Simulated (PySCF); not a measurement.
GeHClBr2, SMILES [GeH]([Cl])([Br])[Br]. Atoms are numbered in the order given.

```xyz
5

Ge     0.5160    -0.3907     0.0000
Cl    -0.4099    -2.3402     0.0000
Br    -0.1655     0.7548    -1.8830
Br    -0.1655     0.7548     1.8830
H      2.0403    -0.5461     0.0000
```
Charge 0, spin multiplicity 1.

Geometry optimised at B3LYP-D3(BJ)/def2-SVP.

Method: M06-2X/def2-TZVP run with PySCF.

ESP charges are fitted to the potential on shells at 1.4 to 2.0 van der Waals radii. Atomic charges (e):

```tsv
atom	Mulliken	meta-Löwdin	IAO	Löwdin	ESP fit
Ge1	0.66	…	0.86	-0.28	-0.10
Cl2	-0.26	…	-0.31	0.11	-0.04
Br3	-0.25	…	-0.23	0.11	-0.01
Br4	-0.25	…	-0.23	0.11	-0.01
H5	0.10	…	-0.08	-0.05	0.16
```

Task: Fill in the missing entries. (Estimate from the structure and the level; the computed values follow.)

Result: 
- Ge1, meta-Löwdin: 0.84
- Cl2, meta-Löwdin: -0.30
- Br3, meta-Löwdin: -0.24
- Br4, meta-Löwdin: -0.24
- H5, meta-Löwdin: -0.06
